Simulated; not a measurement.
Energy profile

The step: CH₅ClO₂Si ([CH3][O][SiH]([OH])[Cl]) → CH₃ClOSi ([Cl][SiH]1[CH2][O]1) + H₂O; bonds formed: Si1–C4, O2–H5; bonds broken: Si1–O2, C4–H5 (atoms numbered as in the saddle structure below).

| atom | x (Å) | y (Å) | z (Å) |
| --- | --- | --- | --- |
| Si1 | -0.3080 | 0.7559 | 0.2318 |
| O2 | 1.3969 | 0.1397 | 0.6158 |
| O3 | -1.0920 | 0.1851 | -1.0700 |
| C4 | -0.6887 | -1.0710 | -0.3588 |
| H5 | 0.9312 | -0.7587 | 0.3305 |
| H6 | -0.9770 | 0.9387 | 1.5254 |
| Cl7 | 0.3574 | 2.6618 | -0.2937 |
| H8 | 2.1156 | 0.4552 | 0.0496 |
| H9 | -1.5622 | -1.5862 | 0.0414 |
| H10 | -0.1732 | -1.7204 | -1.0721 |

Electronic energies by CCSD(T) at an estimated basis limit (MP2 extrapolated from triple and quadruple zeta, plus CCSD(T) − MP2 in triple zeta), on PBE0-D4/def2-TZVP structures; CH5ClO2Si, closed shell; no counterpoise correction. Basis: def2-TZVPP and def2-QZVPP; cores frozen in the correlated methods. Extrapolation: Hartree–Fock as exp(−7.88 √X), correlation as X^−2.97.

**Question.** Give the profile in eV, counted from the start structure. (An estimate is asked for; the value comes from the calculation.)

**Answer.** By the calculation:
```csv
point,eV
start structure,0.000
saddle,3.526
end structure,2.920
"separated: CH3ClOSi (linked as [Cl][SiH]1[CH2][O]1; Si1, O3, C4, H6, Cl7, H9, H10; singlet) + H2O (O2, H5, H8; singlet)",3.122
```

The T1 diagnostic stays at or below 0.013.

For scale, one of the runs: CCSD(T)/def2-TZVPP, 247 basis functions, launched by `dft run in.yaml --threads 4 --pin off --events-out ev --progress --plain --max-ram 9574MiB`. Time: 2.6 min of wall clock on 4 CPU threads of an Arm Neoverse V1; the host was shared. Peak host memory: 5.1 GiB.
